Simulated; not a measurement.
Reactions of `C=CCCCCCCCC`.

Computed with an electronic-structure code on PBE0-D4/def2-TZVP structures; ΔE is electronic, products minus reactants. CCSD(T)/CBS is the MP2 limit (def2-TZVPP, def2-QZVPP) plus CCSD(T) − MP2 in def2-TZVPP, frozen cores. This one scheme is used for every species. DFT in def2-TZVPP. For Br outer-core shells are correlated without core-valence functions, which leaves a few kJ/mol of doubt a bond. Scalar relativity is left out up to krypton. One conformer a species, not always the lowest.

```csv
reaction,r2SCAN-D4 (kcal/mol),ωB97M-V (kcal/mol),PBE-D4 (kcal/mol),CCSD/CBS(def2) (kcal/mol)
`C=CCCCCCCCC` + `CCC` → `C=CCCCCCCCCCC` + CH₄,-1.1,-1.4,-1.2,-0.3
`C=CCCCCCCCC` + `BNB` → `BN(B)CC=C` + `CCCCCCC`,5.8,6.3,5.3,6.6
`C=CCCCCCCCC` + NH₃ → `C=CCN` + `CCCCCCC`,9.3,9.6,9.0,9.7
`C=CCCCCCCCC` + H₂ → `C=CCC` + `CCCCCC`,-14.4,-14.3,-14.1,-14.8
`C=CCCCCCCCC` → `CC(C)(C)/C=C/C(C)(C)C`,-9.3,-8.8,-8.1,-7.9
`C=CCCCCCCCC` + `CCCCCC` → `C=CCCCCCCCCCC` + `CCCC`,-0.4,-0.4,-0.6,0.2
`C=CCCCCCCCC` + `CCl` → `CCCCCCCCCl` + `C=CC`,-3.7,-3.0,-3.4,-3.2
`C=CCCCCCCCC` + CH₄ → `C=CCCCCCC` + `CCC`,1.8,1.9,1.6,1.6
`C=CCCCCCCCC` + HBr → `CCCCCCCBr` + `C=CC`,0.1,0.9,-0.2,0.8
`C=CCCCCCCCC` + HBr → `CCCCCCBr` + `C=CCC`,-0.2,0.8,-0.4,0.4
```

Question: Give the CCSD(T)/CBS values in the same order. (Estimate.)

Answer: the program gave: -1.2, 6.4, 10.4, -13.6, -9.4, -0.1, -3.0, 2.0, 0.8, 0.5 kcal/mol.

Largest T1 diagnostic: 0.012, for `BN(B)CC=C`.

Wall times of runs on species here (2 to 36 atoms): PBE0-D4/def2-TZVPP single point (21 runs), 0.05 to 14 s each on 2 to 11 threads, plus one NVIDIA H100 GPU for 9 of the runs; CCSD(T)/def2-TZVPP single point (21 runs), 0.1 s to 12 min each on 2 to 11 threads, plus one NVIDIA H100 GPU for 10 of the runs. The processor was AMD EPYC 7R13 (where recorded). Some hosts and some GPUs were shared, so the times are rough. The program was a development build.
